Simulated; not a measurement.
`C[Se]B(F)F` + `[F][GeH3]` → `C[Se][GeH2][F]` + `FBF`  (formal exchange of groups at the Se–B bond)

Program: an electronic-structure code. Geometries: PBE0-D4/def2-TZVP. ΔE: electronic, gas phase. CCSD(T)/CBS adds triple-zeta CCSD(T) − MP2 to the extrapolated MP2 energy (def2 sets, frozen cores). This one scheme is used for every species. Functionals use def2-TZVPP. B3LYP here is the variant with VWN-RPA as its local correlation; programs differ in this. HSE06 is defined as in plane-wave codes. For Ge, Se outer-core shells are correlated without core-valence functions, which leaves a few kJ/mol of doubt a bond. Scalar relativity is left out up to krypton. One conformer a species, not always the lowest.

| level | ΔE (kcal/mol) | difference from CCSD(T)/CBS |
| --- | --- | --- |
| PBE-D4 | -2.3 | 1.0 |
| PBE0-D4 | -2.5 | 0.8 |
| B3LYP-D4 | -3.3 | 0.0 |
| HSE06-D4 | -2.6 | 0.7 |
| B2PLYP | -3.1 | 0.2 |
| B3LYP | -2.9 | 0.4 |
| HSE06 | -2.3 | 1.0 |
| CAM-B3LYP | -2.1 | 1.2 |
| RPA@PBE/def2-TZVPP | -1.9 | 1.4 |
| CCSD(T)/def2-SVP | -0.9 | 2.4 |
| MP2/def2-TZVPP | -3.2 | 0.1 |
| CCSD/def2-TZVPP | -2.6 | 0.7 |
| CCSD(T)/def2-TZVPP | -2.5 | 0.8 |
| SCS-MP2/def2-QZVPP | -3.5 | -0.2 |
| MP2/CBS(def2) | -4.0 | -0.7 |
| CCSD/CBS(def2) | -3.3 | 0.0 |
| CCSD(T)/CBS | -3.3 | 0 |

Largest T1 diagnostic among the species: 0.013.

Leaving LDA and LC-ωPBE aside and taking each functional with its dispersion term where it has one, the values, not all of them listed here, spread over 4.0 kcal/mol, from BHLYP-D4 to B97M-V. LDA lies +1.7 kcal/mol from PBE without D4. At CCSD(T), def2-SVP lies +2.4 kcal/mol from the extrapolated value and def2-TZVPP +0.8 kcal/mol.

CCSD(T)/CBS has its own doubt, a few kJ/mol and more with outer-core shells, so smaller differences from it don't rank the levels.

Wall times of runs on species here (4 to 9 atoms): HSE06-D4/def2-TZVPP single point (2 runs), 0.75 to 1.9 s each on 2 threads; LC-wPBE/def2-TZVPP single point, 2.2 s on 4 threads; PBE0-D4/def2-TZVP relaxation (4 runs), 5.5 to 24 s each on 2 to 4 threads; PBE0-D4/def2-TZVP vibrational analysis (4 runs), 14 s to 1.8 min each on 2 to 4 threads. They ran on Arm Neoverse V1 or Intel Xeon Platinum 8581C (where recorded). Some hosts were shared with other jobs. The program was a development build.
